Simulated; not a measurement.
trans-Co(H2O)2(acac)2 (C10H18CoO6). The state is a doublet with charge 0. Geometry r2SCAN-D4/def2-SVP; atoms count from 1.

```xyz
35

Co    0.000    0.000    0.000
O    -0.137    0.697    2.162
H    -0.946    1.198    1.981
H     0.572    1.342    2.019
O     0.137   -0.697   -2.163
H    -0.570   -1.344   -2.019
H     0.948   -1.196   -1.981
O     1.237    1.415   -0.245
C     0.961    2.585   -0.670
C     2.150    3.486   -0.880
C    -0.337    3.061   -0.937
C    -1.500    2.288   -0.753
C    -2.853    2.882   -1.047
O    -1.518    1.083   -0.336
H     1.867    4.495   -1.206
H     2.734    3.551    0.052
H     2.815    3.033   -1.634
H    -0.449    4.085   -1.299
H    -2.798    3.934   -1.355
H    -3.498    2.793   -0.158
H    -3.337    2.295   -1.844
O    -1.237   -1.415    0.245
C    -0.961   -2.585    0.671
C    -2.151   -3.485    0.883
C     0.337   -3.061    0.937
C     1.500   -2.288    0.752
C     2.853   -2.883    1.044
O     1.518   -1.084    0.335
H    -1.868   -4.495    1.207
H    -2.813   -3.033    1.638
H    -2.736   -3.549   -0.048
H     0.449   -4.084    1.300
H     2.797   -3.933    1.360
H     3.342   -2.292    1.835
H     3.494   -2.801    0.152
```

Single mean-field runs in def2-TZVP are fitted with def2-universal-jkfit. The name describes the quartet; other states may take another shape. At PBE0-D4/def2-TZVP a quartet of charge 0 lies 0.42 eV below the doublet, each at its own geometry.

Problem. Estimate the Mulliken populations of the heavy atoms from the PBE0/def2-TZVP orbitals of the program.

Solution. 
| atom | charge (e) | spin (α − β) | d electrons |
| --- | --- | --- | --- |
| Co1 | 0.37 | 0.99 | 7.66 |
| O2 | -0.55 | 0.03 | – |
| O5 | -0.55 | 0.03 | – |
| O8 | -0.36 | -0.01 | – |
| C9 | 0.34 | 0.00 | – |
| C10 | -0.38 | 0.00 | – |
| C11 | -0.44 | 0.00 | – |
| C12 | 0.34 | -0.01 | – |
| C13 | -0.38 | 0.00 | – |
| O14 | -0.36 | 0.00 | – |
| O22 | -0.36 | -0.01 | – |
| C23 | 0.34 | 0.00 | – |
| C24 | -0.38 | 0.00 | – |
| C25 | -0.44 | 0.00 | – |
| C26 | 0.34 | -0.01 | – |
| C27 | -0.38 | 0.00 | – |
| O28 | -0.36 | 0.00 | – |
Mulliken values depend strongly on the basis.

Problem. Where does the spin sit?

Solution. Summed by element: Co 0.99, O 0.03, H 0.00, C -0.02, of 1 unpaired in all. Largest on single atoms: Co1 0.99, O2 0.03, O5 0.03.

Problem. And the Mayer bond orders between heavy atoms (over 0.3)?

Solution. Co1–O8 0.54 (1.90 Å); Co1–O14 0.54 (1.89 Å); Co1–O22 0.54 (1.90 Å); Co1–O28 0.54 (1.89 Å); O8–C9 1.47 (1.28 Å); C9–C10 0.98 (1.51 Å); C9–C11 1.37 (1.41 Å); C11–C12 1.37 (1.41 Å); C12–C13 0.98 (1.51 Å); C12–O14 1.47 (1.28 Å); O22–C23 1.47 (1.28 Å); C23–C24 0.98 (1.51 Å); C23–C25 1.37 (1.41 Å); C25–C26 1.37 (1.41 Å); C26–C27 0.98 (1.51 Å); C26–O28 1.47 (1.28 Å).
